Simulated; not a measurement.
The numbers below are computed, except where a source is named.
All-electron atom: Ts in [Rn] 5f14 6d9 7s2 7p5 7d1 (a chosen configuration; the ground configuration is not known).

Code: a radial shooting solver on a logarithmic mesh with Libxc functionals. Model: scalar-relativistic Kohn-Sham, LDA (Slater exchange, Perdew-Wang correlation), spin-polarised, spherical densities, finite nucleus; open shells are filled with parallel spins first (spin-orbit coupling, left out, can overturn this in heavy ions); Fermi nuclear charge, rms radius 6.13 fm (estimated from 0.836 A^(1/3) + 0.57 fm).

Energy parts (Ry):
total: -105724.2276
kinetic: 146036.6681
electron-nucleus: -287179.8476
Hartree: 36855.2602
exchange-correlation: -1436.3083

Orbitals (lengths in bohr, moments of r in powers of bohr):
orbital  occ.  eigenvalue (Ry)      <r^2>
1s up       1        -15958.48  0.0001194
1s down     1        -15958.48  0.0001194
2s up       1        -3325.742   0.001725
2s down     1        -3325.737   0.001725
2p up       3        -2412.616   0.001901
2p down     3        -2412.610   0.001901
3s up       1        -902.3961    0.01135
3s down     1        -902.3928    0.01135
3p up       3        -660.3942    0.01423
3p down     3        -660.3909    0.01423
3d up       5        -527.0807    0.01228
3d down     5        -527.0764    0.01228
4s up       1        -264.8946    0.05064
4s down     1        -264.8895    0.05064
4p up       3        -186.7541    0.06636
4p down     3        -186.7492    0.06636
4d up       5        -136.1842    0.07178
4d down     5        -136.1788    0.07178
4f up       7        -91.00814    0.06411
4f down     7        -91.00292    0.06410
5s up       1        -73.06645     0.1917
5s down     1        -73.05661     0.1917
5p up       3        -46.65646     0.2642
5p down     3        -46.64680     0.2641
5d up       5        -27.88295     0.3347
5d down     5        -27.87215     0.3346
5f up       7        -10.96554     0.4504
5f down     7        -10.95011     0.4497
6s up       1        -15.83322     0.7486
6s down     1        -15.80325     0.7476
6p up       3         -8.22596      1.161
6p down     3         -8.17990      1.159
6d up       5         -2.87219      1.990
6d down     4         -2.81644      1.988
7s up       1         -2.27930      3.688
7s down     1         -2.22254      3.690
7p up       3         -0.78117      7.738
7p down     2         -0.72888      7.815
7d up       1         -0.05726      55.55
7d down     0         -0.02958      82.03

The highest occupied level is 7d up at -0.779 eV. The spin density at the nucleus is -62.89 e/bohr^3 (1s -4.07, 2s -6.02, 3s 3.31, 4s 2.88, 5s -1.73, 6s -62.37, 7s 5.11). Spin moment in Bohr magnetons: 3.

Cost: the calculation behind this needed 0.39 s on one thread (processor not recorded).
